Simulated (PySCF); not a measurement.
Predicted microwave data (PBE0/pcSseg-1 in PySCF (dipole) on a GFN2-xTB geometry, gas phase) for one isomer of C4H14O2Si2:

| Item | Value |
| --- | --- |
| Rotational constants | A = 3023, B = 603.9, C = 532.0 MHz |
| Dipole components | \|μa\| = 2.02 D, \|μb\| = 1.29 D, \|μc\| = 0.39 D |
| Inertial defect | -54.11 u·Å² |
| κ | -0.94 |

Question: Which structure is it? (One computed conformer of each.)
A. `[CH3:1][O:2][SiH2:3][O:4][CH2:5][C@@H:6]([CH3:7])[SiH3:8]` with C1–O2–Si3–O4 176°, O2–Si3–O4–C5 52°, Si3–O4–C5–C6 -168°, O4–C5–C6–C7 -160°
B. `[CH3:1][O:2][CH2:3][Si@@H:4]([CH3:5])[O:6][SiH2:7][CH3:8]` with C1–O2–C3–Si4 -174°, O2–C3–Si4–C5 -62°, C3–Si4–O6–Si7 -40°, Si4–O6–Si7–C8 -46°
C. `[CH3:1][CH2:2][Si@@H:3]([O:4][CH3:5])[O:6][SiH2:7][CH3:8]` with C1–C2–Si3–O4 -58°, C2–Si3–O4–C5 169°, C2–Si3–O6–Si7 -57°, Si3–O6–Si7–C8 -49°

Answer: A. It is CO[SiH2]OC[C@@H](C)[SiH3], a near-prolate asymmetric top, point group C1. The candidates at the same level (rigid rotor, commonest isotopes):

```csv
SMILES,A (MHz),B (MHz),C (MHz),μa (D),μb (D),μc (D),Δ (u·Å²),point group,rotor
CO[SiH2]OC[C@@H](C)[SiH3],3023,603.9,532.0,2.02,1.29,0.39,-54.11,C1,near-prolate asymmetric top
COC[Si@@H](C)O[SiH2]C,1420,1090,802.3,1.64,0.86,0.44,-189.63,C1,asymmetric top
CC[Si@@H](OC)O[SiH2]C,1536,1019,811.1,0.67,0.66,0.81,-201.71,C1,asymmetric top
```

`COC[Si@@H](C)O[SiH2]C` has B 80 % too high; `CC[Si@@H](OC)O[SiH2]C` has B 69 % too high. No structure here is proved a minimum.

Timing: 3 timed runs behind this (PBE0/pcSseg-1 NMR shielding; inputs of 22 atoms) took 41 s to 2.2 min of wall time each, on one thread of Arm Neoverse V1 or Intel Xeon at 2.5 GHz. The hosts were shared, so the times are rough.
